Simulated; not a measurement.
Results of a calculation; reference values are marked as such.
Problem. These are the eigenvalues of the occupied orbitals of an atom or ion with whole-number occupations (eV). Level of theory: Dirac Kohn-Sham, PBEsol, spin-unpolarised, spherical densities, finite nucleus; Fermi nuclear charge, rms radius of each element as measured or else 0.836 A^(1/3) + 0.57 fm (a radial shooting solver on a logarithmic mesh with Libxc functionals).

1s1/2: -106750.6
2s1/2: -19711.36
2p1/2: -19004.56
2p3/2: -15756.77
3s1/2: -4935.359
3p1/2: -4610.618
3p3/2: -3869.118
3d3/2: -3342.074
3d5/2: -3189.015
4s1/2: -1246.555
4p1/2: -1101.149
4p3/2: -911.0992
4d3/2: -675.9249
4d5/2: -640.6777
4f5/2: -332.3982
4f7/2: -323.5190
5s1/2: -289.0672
5p1/2: -234.1707
5p3/2: -191.3829
5d3/2: -111.0205
5d5/2: -104.8057
6s1/2: -66.8496
6p1/2: -51.0363
6p3/2: -43.5538
7p1/2: -18.3896
7p3/2: -16.8118

Which element is it, and in what charge state? The configuration may be excited. Open shells, if any, are shared by 2j + 1.

Solution. Z = 89, actinium, charge +3: Ac3+ in [Hg] 6p5 7p1. The list shows which subshells hold electrons but not how many an open one holds; the 1s level, -3923 hartree, gives Z - s = 88.6 by -(Z - s)^2/2, which with screening and relativity narrows Z to a few neighbours, and the depths of the outer levels then fix element, charge and occupations together.

The calculation behind this took 0.18 s of wall time on one thread (processor not recorded).
